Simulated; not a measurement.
Initial-state core-level shifts of the californium ion Cf+ when its valence configuration changes from [Rn] 5f10 7s1. All-electron calculation, scalar-relativistic Kohn-Sham, PBE, spin-unpolarised, spherical densities, finite nucleus; Fermi nuclear charge, rms radius 5.84 fm (estimated from 0.836 A^(1/3) + 0.57 fm). Program: a radial shooting solver on a logarithmic mesh with Libxc functionals. Shifts are changes of the shell-averaged eigenvalues in eV (positive: less bound); the change of the density at the nucleus, which sets a Mossbauer isomer shift, is in e/bohr^3, on a base of 1.149e+07.

valence	2p	3s	4s	6p	density at nucleus
5f11	+5.490	+5.705	+5.696	+3.735	-370
5f10 7p1	-1.658	-1.645	-1.650	-1.680	-276
5f9 6d1 7s1	-5.318	-5.632	-5.595	-2.877	+160
5f10 6d1	+0.910	+0.891	+0.891	+0.946	-272
5f9 6d1 7p1	-6.923	-7.232	-7.199	-4.472	-145
5f9 7s2	-6.663	-6.951	-6.911	-4.159	+504
5f9 7s1 7p1	-8.312	-8.593	-8.556	-5.779	+198
5f9 7p2	-9.880	-10.153	-10.120	-7.307	-136
5f7 6d1 7p3	-24.970	-26.058	-25.842	-15.646	+211

Cost: 10 timed runs behind this took 0.24 to 0.28 s of wall time each (median 0.25 s), on one thread (processor not recorded).
